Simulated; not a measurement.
Minus the highest occupied eigenvalue as an estimate of the ionisation energy, Ra40+ to Ra59+. The LB94 potential has the -1/r tail that LDA and GGA lack but no energy functional. Method: non-relativistic Kohn-Sham, LB94 model potential, spin-polarised, spherical densities, point nucleus; open shells are filled with parallel spins first (spin-orbit coupling, left out, can overturn this in heavy ions); relativity is left out, which matters for an element this heavy; computed with a radial shooting solver on a logarithmic mesh with Libxc functionals.

species	configuration	HOMO	-e(HOMO) (eV)	<r> (bohr)	IE, NIST (eV)	kind
Ra40+	[Kr] 4d10 4f2	4f up	1809.5	0.321	1820	theory
Ra41+	[Kr] 4d10 4f1	4f up	1879.5	0.317	1880	theory
Ra42+	[Kr] 4d10	4d	2214.1	0.345	2208	theory
Ra43+	[Kr] 4d9	4d down	2279.7	0.342	2271	theory
Ra44+	[Kr] 4d8	4d down	2345.8	0.340	2338	theory
Ra45+	[Kr] 4d7	4d down	2412.4	0.338	2409	theory
Ra46+	[Kr] 4d6	4d down	2479.6	0.336	2477	theory
Ra47+	[Kr] 4d5	4d up	2557.6	0.334	2544	theory
Ra48+	[Kr] 4d4	4d up	2626.2	0.332	2662	theory
Ra49+	[Kr] 4d3	4d up	2695.4	0.330	2731	theory
Ra50+	[Kr] 4d2	4d up	2765.1	0.328	2806	theory
Ra51+	[Kr] 4d1	4d up	2835.3	0.326	2876	theory
Ra52+	[Kr]	4p	3101.2	0.339	3155	theory
Ra53+	[Ar] 3d10 4s2 4p5	4p down	3169.5	0.337	3224	theory
Ra54+	[Ar] 3d10 4s2 4p4	4p down	3238.3	0.335	3298	theory
Ra55+	[Ar] 3d10 4s2 4p3	4p up	3314.2	0.334	3368	theory
Ra56+	[Ar] 3d10 4s2 4p2	4p up	3383.8	0.333	3682	theory
Ra57+	[Ar] 3d10 4s2 4p1	4p up	3453.9	0.331	3762	theory
Ra58+	[Ar] 3d10 4s2	4s	3631.6	0.335	3959	theory
Ra59+	[Ar] 3d10 4s1	4s up	3703.4	0.334	4040	semi-emp.

Reference values: NIST Atomic Spectra Database (exp. = measured, semi-emp. = semi-empirical, theory = theoretical value adopted there). Relativity is left out here, which matters for elements this heavy. Open shells are spherical and high-spin; term and fine-structure splittings are not resolved. For the highly charged ions the gap to NIST does not measure LB94 alone. Relativity, which these runs lack, binds the s electron of Ra59+ more strongly by about 190 eV (Dirac minus Schroedinger energy of a one-electron ion with the same level; inner penetration adds to it), while NIST minus -e(HOMO) is 336.61 eV. Steps in the NIST column where removal passes from j = l + 1/2 to j = l - 1/2 have no counterpart in these runs.

Time and hardware: 20 timed runs behind this took 0.19 to 0.26 s of wall time each (median 0.23 s), on one thread (processor not recorded).
